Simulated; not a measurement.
`OBSCO` + H₂ → `BO` + `OCS`  (hydrogenolysis of a B–S bond)

Calculated with an electronic-structure code (gas phase, PBE0-D4/def2-TZVP geometries, no zero-point term in ΔE). CBS: MP2 limit from def2 TZ/QZ plus the TZ coupled-cluster correction, frozen cores. This one scheme is used for every species. Each species was taken in one conformer, which may not be the lowest.

```
species  CCSD/def2-TZVPP energy (Eh)
`OBSCO`                   -613.85302
     H₂                     -1.17233
   `BO`                   -101.74018
  `OCS`                   -513.26299
```

Work out ΔE.

ΔE = (-101.74018) + (-513.26299) − (-613.85302) − (-1.17233) = 0.02218 Eh = +58.2 kJ/mol. CCSD(T)/CBS gives +67.1 kJ/mol.

Largest T1 diagnostic among the species: 0.014.

From PBE to PBE0 (25 % exact exchange), in def2-TZVPP and without D4, ΔE moves by −5.4 kJ/mol. In def2-TZVPP, CCSD(T) changes the Hartree–Fock value by +27.2 kJ/mol (the triples alone add +7.1 kJ/mol) and MP2 changes it by +35.0 kJ/mol.

Wall-clock times of runs on species here: PBE0-D4/def2-TZVP vibrational analysis (3 runs), 0.15 to 35 s each. They ran on 2 threads of Intel Xeon Platinum 8488C (where recorded). Some shared hosts; development build.
